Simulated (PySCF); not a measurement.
Vertical ionisation of several complexes

Computed with PySCF 2.14.0, PBE0, def2-SVP on the ligands and scalar-relativistic core potentials on the metal (def2; Stuttgart 1997 for actinides; CRENBL for Ra), no spin-orbit coupling, vacuum. One electron is taken off at the relaxed geometry; the lower of the one or two spin states computed is given. Charges are Mulliken's.

```tsv
compound	state	point group	M–first ligand (Å)	ionisation energy (eV)	−ε(HOMO) (eV)	state after	change of charge on M (e)	spin on M after (e)
[Ra(CO)]2+	singlet	C∞v	3.127	23.47	20.41	doublet	0.11	0.01
[HfH2]2+	singlet	C2v	1.769	25.02	21.97	doublet	0.53	0.39
[Pb(H2O)4]2+	singlet	S4	2.495	20.09	18.20	doublet	0.11	-0.03
[Pb(NC)2]2+	singlet	C2v	2.344	20.13	19.49	doublet	0.28	-0.27
[Bi(mal)]2+	singlet	C2v	2.102	20.10	18.16	doublet	0.35	0.05
```

**Question.** What follows for compound [Hf(OCH3)2]2+, state singlet, point group C2, M–first ligand (Å) 1.814?

**Answer.** ionisation energy (eV): 20.36, −ε(HOMO) (eV): 18.38, state after: doublet, change of charge on M (e): 0.23, spin on M after (e): -0.13.

One start shape was tried for each compound. Distances are means of the shortest metal–ligand contacts. Small gap, closed shell not tested for a spin-broken solution: [Pb(NC)2]2+. Open shells may have lower solutions than those found. Not shown here to be minima: [Pb(H2O)4]2+, [Hf(OCH3)2]2+. Ligands: NC cyanide bound by N, mal malondialdehyde enolate. Where the spin on M lies well between 0 and 1 the hole is shared, which such functionals overdo.

Timing: 18 timed runs behind this (inputs of 3 to 13 atoms) needed 0.3 s to 2.5 min of wall time each (median 7.2 s), on 2 threads of various AMD EPYC, Arm Neoverse and Intel Xeon processors. The hosts were shared, so the times are rough.
